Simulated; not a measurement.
Start from `C[S][Sn][Br]` and change one element to get `C[S][Sn][Cl]`.

PBE0-D4/def2-TZVP geometries, multiplicity 1. Each molecule was computed in one conformer, which needn't be the lowest.

Elements past krypton have def2 core potentials. Scalar relativity is left out up to krypton. Spin–orbit coupling is left out; it splits and shifts lone-pair levels of the heavy atoms by tenths of an eV.

```json
{"property": "HOMO energy (PBE/def2-TZVPP) / eV", "`C[S][Sn][Br]`": "-6.16"}
{"property": "HOMO–LUMO gap (B3LYP/def2-TZVPP) / eV", "`C[S][Sn][Br]`": "4.17"}
{"property": "size of the dipole moment (ωB97M-V/def2-TZVPP) / D", "`C[S][Sn][Br]`": "1.22"}
{"property": "LUMO energy (PBE/def2-TZVPP) / eV", "`C[S][Sn][Br]`": "-3.25"}
{"property": "HOMO–LUMO gap (PBE/def2-TZVPP) / eV", "`C[S][Sn][Br]`": "2.92"}
{"property": "LUMO energy (B3LYP/def2-TZVPP) / eV", "`C[S][Sn][Br]`": "-2.83"}
```

Problem. What does the change do to each property? (Best estimate.)

Solution. The program gave:
```
                                          property  `C[S][Sn][Cl]`  shift
                 HOMO energy (PBE/def2-TZVPP) / eV           -6.15   0.01
             HOMO–LUMO gap (B3LYP/def2-TZVPP) / eV            4.24   0.07
size of the dipole moment (ωB97M-V/def2-TZVPP) / D            1.18  -0.04
                 LUMO energy (PBE/def2-TZVPP) / eV           -3.20   0.05
               HOMO–LUMO gap (PBE/def2-TZVPP) / eV            2.95   0.03
               LUMO energy (B3LYP/def2-TZVPP) / eV           -2.78   0.05
```

Dipoles are sizes alone; their direction can turn.

B3LYP here is the variant with VWN-RPA as its local correlation; programs differ in this.

Wall times of runs on species here (7 atoms): PBE0-D4/def2-TZVPP single point (2 runs), 3 to 7.5 s each on 2 to 4 threads; B97M-V/def2-TZVPP single point (2 runs), 6.5 to 15 s each on 2 to 4 threads; wB97M-V/def2-TZVPP single point (2 runs), 7.5 to 21 s each on 2 to 4 threads; PBE0-D4/def2-TZVP relaxation (2 runs), 22 to 57 s each on 2 to 4 threads; PBE0-D4/def2-TZVP vibrational analysis, 95 s on 4 threads. The processor was Intel Xeon Platinum 8488C (where recorded). Some hosts were shared, and the program was a development build.
